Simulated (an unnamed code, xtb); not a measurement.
**Relative energy of two isomers of C4H7NSeSi**

Structure X is `N[SiH2]c1cc[se]c1`, a singlet and structure Y is `N#C/C=C\C[SiH2][SeH]`, a singlet. Both are isolated molecules in the gas phase, relaxed with B3LYP-D3(BJ)/def2-SVP; the shapes shown needn't be the lowest conformers.

X (Å):

```xyz
14

C    -0.2685   -0.4375   -0.2022
C    -1.2507   -0.8745    0.7618
C    -1.5205   -2.2136    0.7624
C     0.2384   -1.4629   -0.9634
N     0.3924    2.0474    1.1714
Se   -0.5078   -3.1216   -0.5249
Si    0.2554    1.3459   -0.4117
H     1.0039    1.6151    1.8583
H     0.3949    3.0577    1.2756
H    -0.7618    2.1704   -1.1296
H     1.4918    1.3300   -1.2613
H    -1.7336   -0.1780    1.4511
H    -2.2196   -2.7501    1.4031
H     0.9938   -1.3902   -1.7461
```

Y (Å):

```xyz
14

C     1.9482    0.7481    0.8779
C     0.8070    1.0016    1.6993
C    -0.4535    0.9330    1.2198
C    -0.8332    0.5469   -0.1651
N     2.8621    0.5347    0.1924
Se   -1.8657   -1.9464   -2.3679
Si   -1.1799   -1.3289   -0.2639
H     0.9963    1.2580    2.7448
H    -1.2687    1.1304    1.9244
H    -1.7437    1.0678   -0.4993
H    -0.0256    0.7609   -0.8836
H    -2.3181   -1.6805    0.6296
H     0.0466   -2.0604    0.1508
H    -0.5472   -1.6539   -2.9658
```

Question: Estimate which is lower in electronic energy at CCSD(T)/def2-SVP + ΔMP2/def2-TZVPP, and by roughly how much.

Answer: The CCSD(T)/def2-SVP + ΔMP2/def2-TZVPP calculation puts structure X lower, by 13.6 kcal/mol.

Level by level:

```
                             level               geometry  E(Y) − E(X) (kcal/mol)  departure from the last row (kcal/mol)  job, with rough time for the two
             B3LYP-D3(BJ)/def2-SVP  B3LYP-D3(BJ)/def2-SVP                      +8.4                                    −5.3             optimisation, 3.4 min
                       HF/def2-SVP  B3LYP-D3(BJ)/def2-SVP                      −1.8                                   −15.4           part of the CCSD(T) run
                      MP2/def2-SVP  B3LYP-D3(BJ)/def2-SVP                      +7.1                                    −6.6           part of the CCSD(T) run
                  CCSD(T)/def2-SVP  B3LYP-D3(BJ)/def2-SVP                      +2.6                                   −11.0                      single point
CCSD(T)/def2-SVP + ΔMP2/def2-TZVPP  B3LYP-D3(BJ)/def2-SVP                     +13.6                                                     single point, 2.1 min
```

As drawn, Y has 1 C≡N, 2 C–C, 1 C=C, 1 Se–Si, 1 C–H, 1 Se–H in place of 1 N–Si, 3 C∷C, 2 C∷Se, 2 N–H (∷ is an aromatic bond). Structure X has a 5-membered ring (with an aromatic ring), Y no ring.

HF/def2-SVP puts the two in the other order. The largest departure from CCSD(T)/def2-SVP + ΔMP2/def2-TZVPP is that of HF/def2-SVP, 15.4 kcal/mol. Levels run at GFN2-xTB geometries aren't shown. The last row adds to CCSD(T) the change of the MP2 difference between the two basis sets, here +11.0 kcal/mol, a large step that makes the value less sure.

With thermal terms from frequencies at re-optimised GFN2-xTB minima (ideal gas, soft modes damped towards free rotors, one conformer each, 298.15 K, 1 atm): the zero-point term adds −2.4 kcal/mol; ΔH is +12.1 and ΔG +9.7 kcal/mol.

The correlated steps freeze 19 core orbitals; the filled d shell of Se is correlated, in a basis made for valence electrons. Programs: unnamed code, xtb 6.7.1; the last row on 4 threads of Arm Neoverse V1 on a shared host.
